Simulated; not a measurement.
Al(OMe2)H3 (C2H9AlO): single points at one geometry.

```yaml
crystal:
  periodic: [false, false, false]
  atoms:
    - {symbol: Al, position_ang: [0.201228, -0.348313, -1.803548]}
    - {symbol: O, position_ang: [0.118007, -0.199717, 0.192866]}
    - {symbol: C, position_ang: [-1.106648, -0.470152, 0.856727]}
    - {symbol: C, position_ang: [0.942002, 0.755074, 0.843278]}
    - {symbol: H, position_ang: [-1.627991, -1.238691, 0.272842]}
    - {symbol: H, position_ang: [-1.724842, 0.441062, 0.913027]}
    - {symbol: H, position_ang: [-0.901022, -0.847507, 1.870599]}
    - {symbol: H, position_ang: [0.433234, 1.731759, 0.896429]}
    - {symbol: H, position_ang: [1.185454, 0.402465, 1.857664]}
    - {symbol: H, position_ang: [1.861246, 0.845506, 0.251381]}
    - {symbol: H, position_ang: [1.795984, -0.351778, -1.971219]}
    - {symbol: H, position_ang: [-0.568797, 1.003319, -2.212209]}
    - {symbol: H, position_ang: [-0.607865, -1.723027, -1.967827]}
basis:
  gaussian: {orbitals: def2-TZVP, initial_orbitals: start.molden}
hamiltonian: {xc: {name: B2PLYP}}
scf: {omitted_lower_state_checks: [starts]}
```

The file start.molden holds the orbitals of an earlier run on this structure, at another level or in another basis.

```sh
$ dft run in.yaml --threads 4 --pin off --events-out ev --progress --plain --max-ram 3916MiB
```

It prints (some lines left out):

```
Functional definition: B2PLYP
1278 factors; integrals over basis functions are off by at most 1.3e-3 eV
mean field evaluation 1: about -10852.9090 eV, gradient 8.7e0 eV
mean field evaluation 2: about -10853.0170 eV, gradient 1.3e-1 eV
mean field evaluation 4: about -10853.1339 eV, gradient 6.5e-4 eV
mean field evaluation 8: about -10853.1339 eV, gradient 1.1e-6 eV
mean field -10853.13392149 eV, -398.8453150964 hartree, gradient 1.1e-6 eV, S^2 0.000000; 0 other end points of the search recorded, 0 dependent functions left out
8 core orbitals not correlated: weight in the atoms' cores, before any rotation towards them, 1.000 or more for the frozen orbitals, at most 0.000 for the correlated occupied ones
reference -10853.13411480 eV, -398.8453222002 hartree; 13, 13 occupied and 163, 163 virtual orbitals, 1278 factors
second order -22.12762065 eV of doubles, -0.00000000 eV of singles
Total energy: -10859.10857237 eV, -399.0648794664 hartree
Checks for a lower state left out: starts
```

Hardware: 4 threads of Arm Neoverse N1 on a shared host. Wall time 5.5 s.

As the first input, with `gaussian: {orbitals: def2-SVP, initial_orbitals: start.molden}`, `hamiltonian: {xc: pbe0, dispersion: d4}`, `output: {orbitals: {seedname: orbitals}}` (abridged; 1.7 s):

```
Functional definition: PBE0
mean field -10850.79782798 eV, -398.7594652433 hartree, gradient 2.3e-5 eV, S^2 0.000000
Total energy: -10850.98995833 eV, -398.7665259034 hartree
Checks for a lower state left out: starts
```

First input, but with `gaussian: {orbitals: def2-SVP, initial_orbitals: start.molden}`, `hamiltonian: {xc: pbe, dispersion: d4}`, `output: {orbitals: {seedname: orbitals}}` (abridged; 1.4 s):

```
Functional definition: PBE
mean field -10849.42890074 eV, -398.7091580953 hartree, gradient 1.8e-5 eV, S^2 0.000000
Total energy: -10849.65676022 eV, -398.7175317766 hartree
Checks for a lower state left out: starts
```

The first input with `hamiltonian: {xc: {name: BHLYP}, dispersion: d4}`, `output: {orbitals: {seedname: orbitals}}` (abridged; 3 s):

```
Functional definition: BHLYP
mean field -10863.71305334 eV, -399.2340910212 hartree, gradient 2.6e-5 eV, S^2 0.000000
Total energy: -10863.97714669 eV, -399.2437962727 hartree
Checks for a lower state left out: starts
```

Geometry: PBE0-D4/def2-SVP.

Correlated methods freeze 8 core orbitals.
